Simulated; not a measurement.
Values are calculated unless marked as measured or tabulated.
Task: All-electron atom: neutral moscovium in [Rn] 5f14 6d10 7s2 7p3 (a chosen configuration; the ground configuration is not known). Code: a radial shooting solver on a logarithmic mesh with Libxc functionals. Model: scalar-relativistic Kohn-Sham, PBE, spin-polarised, spherical densities, finite nucleus; open shells are filled with parallel spins first (spin-orbit coupling, left out, can overturn this in heavy ions); Fermi nuclear charge, rms radius 6.1 fm (estimated from 0.836 A^(1/3) + 0.57 fm). Some entries of the table are withheld. Estimate them.

orbital,occ.,eigenvalue (eV),r(max) (bohr),<r> (bohr)
1s up,1,-206853.2,0.004877,0.009300
1s down,1,-206853.2,0.004877,0.009300
2s up,1,-42694.21,0.03246,0.03910
2s down,1,-42694.20,0.03246,0.03910
2p up,3,-31418.98,0.03070,0.04012
2p down,3,-31418.96,0.03070,0.04012
3s up,1,-11523.51,0.09458,0.1025
3s down,1,-11523.50,0.09459,0.1025
3p up,3,-8527.685,0.1042,0.1131
3p down,3,-8527.673,0.1042,0.1131
3d up,5,-6811.525,0.08664,0.1048
3d down,5,-6811.515,0.08664,0.1048
4s up,1,-3341.239,0.2100,0.2186
4s down,1,-3341.223,0.2100,0.2186
4p up,3,-2373.282,0.2376,0.2478
4p down,3,-2373.266,0.2376,0.2478
4d up,5,-1721.240,0.2407,0.2562
4d down,5,-1721.223,0.2407,0.2562
4f up,7,-1129.885,0.2023,0.2425
4f down,7,-1129.869,0.2023,0.2425
5s up,1,-893.9177,0.4171,0.4293
5s down,1,-893.8876,0.4171,0.4293
5p up,3,-569.6080,0.4818,0.5004
5p down,3,-569.5809,0.4819,0.5004
5d up,5,-329.5875,0.5290,0.5623
5d down,5,-329.5525,0.5289,0.5622
6s up,1,-176.2358,0.8168,0.8616
6s down,1,-176.1550,0.8168,0.8616
5f up,7,-111.7421,0.5767,0.6557
5f down,7,-111.6931,0.5767,0.6557
6p up,3,-85.6751,0.9940,1.077
6p down,3,-85.6076,0.9942,1.077
6d up,5,-21.6677,1.254,1.478
6d down,5,-21.3212,1.251,1.461
7s up,1,(1),(2),2.071
7s down,1,(3),(4),2.038
7p up,3,-4.7905,2.662,3.237
7p down,0,-3.0785,2.635,3.248

Result: 
(1) 7s up eigenvalue (eV): -18.7578
(2) 7s up r(max) (bohr): 1.817
(3) 7s down eigenvalue (eV): -17.6558
(4) 7s down r(max) (bohr): 1.796

Timing: the run behind this took 0.5 s (wall time) on one thread (processor not recorded).
